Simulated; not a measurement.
Reactions of C$_{2}$H$_{4}$BI (`C=CBI`).

Program: an electronic-structure code. Geometries: PBE0-D4/def2-TZVP. ΔE: electronic, gas phase. CBS: MP2 limit from def2 TZ/QZ plus the TZ coupled-cluster correction, frozen cores. Functionals use def2-TZVPP. def2 core potentials past Kr. For Br, Ge, I, Se outer-core shells are correlated without core-valence functions, which leaves a few kJ/mol of doubt a bond. Scalar relativity is left out up to krypton. Each species was taken in one conformer, which may not be the lowest.

```tsv
reaction	MP2/CBS(def2) (eV)	ωB97M-V (eV)	PBE0-D4 (eV)	ωB97X-V (eV)	CCSD(T)/CBS(def2) (eV)
`C=CBI` + `CB(O)S` → `C=COB(C)S` + `BI`	1.10	0.98	0.99	0.94	1.03
`C=CBI` + `BOCF` → `FCBI` + `BOC=C`	0.46	0.38	0.37	0.38	0.43
`C=CBI` + `Cl[SiH]1CO1` → `C=CBCl` + `I[SiH]1CO1`	-0.08	-0.10	-0.12	-0.11	-0.08
`C=CBI` + `[SiH3][SiH2]Br` → `C=CB[SiH2][SiH3]` + `BrI`	2.51	2.28	2.21	2.25	2.30
`C=CBI` + `B[SeH]` → `B[Se]C=C` + `BI`	0.65	0.69	0.68	0.67	0.66
`C=CBI` + `[CH2]1[CH2][GeH2]1` → `BI` + `C=[CH][GeH]1[CH2][CH2]1`	0.47	0.50	0.53	0.48	0.46
`C=CBI` + `BBCC` → `BBCBI` + `C=CC`	-0.18	-0.15	-0.16	-0.15	-0.16
`C=CBI` + `C=CB(F)F` → `C=CBC=C` + `FB(F)I`	0.34	0.30	0.31	0.30	0.35
`C=CBI` + `C=[N][GeH3]` → `C=NBI` + `C=[CH][GeH3]`	-0.66	-0.71	-0.76	-0.68	-0.66
`C=CBI` + `[SiH3]CCBr` → `C=CBC[SiH3]` + `BrCI`	0.86	0.82	0.87	0.84	0.84
```

Largest T1 diagnostic: 0.014, for `BOC=C`.

Wall times of runs on species here (2 to 14 atoms): PBE0-D4/def2-TZVPP single point (29 runs), 0.5 to 7.5 s each on 2 to 4 threads, plus one NVIDIA H100 GPU for one of the runs; PBE0-D4/def2-TZVP vibrational analysis (24 runs), 6.5 s to 2.9 min each on 2 to 4 threads. They ran on various AMD EPYC, Arm Neoverse and Intel Xeon processors (where recorded). Some hosts and some GPUs were shared, and the program was a development build.
